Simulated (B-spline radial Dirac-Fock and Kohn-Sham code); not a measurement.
The Rn atom: differential elastic cross section for electrons at 324 eV

Calculated with a radial B-spline solver, using relativistic (Dirac) partial waves in the static field of the Dirac-Fock atom with Furness-McCarthy exchange, without polarisation or absorption potentials.

```csv
θ (°),dσ/dΩ (a₀²/sr),Sherman function
5,80.6,0.002
10,42.8,0.006
15,20.5,0.014
20,11.0,0.023
25,5.90,0.027
30,2.57,0.018
35,0.808,-0.058
40,0.440,-0.203
45,0.876,-0.093
50,1.44,-0.027
55,1.69,0.009
60,1.49,0.039
65,1.00,0.077
70,0.463,0.145
75,0.104,0.328
80,0.0111,-0.938
85,0.133,-0.400
90,0.335,-0.252
95,0.480,-0.205
100,0.491,-0.192
105,0.380,-0.201
110,0.216,-0.233
115,0.0816,-0.274
120,0.0259,0.066
125,0.0442,0.417
130,0.0903,0.292
135,0.111,0.234
140,0.0827,0.230
145,0.0290,0.281
150,0.0114,-0.327
155,0.0963,-0.144
160,0.317,-0.064
165,0.646,-0.034
170,1.00,-0.018
175,1.28,-0.008
```

The total elastic cross section is 20.6 a₀², the first transport cross section 4.31 a₀² and the second, weighted with (3/2) sin²θ, 6.89 a₀². The mean deflection is ⟨1 − cos θ⟩ = 0.209, and 7.1 % of the collisions scatter beyond 90°.

On this grid of angles the cross section has minima near 40°, 80°, 120°, 150°, from interference among the few low partial waves with large phase shifts.
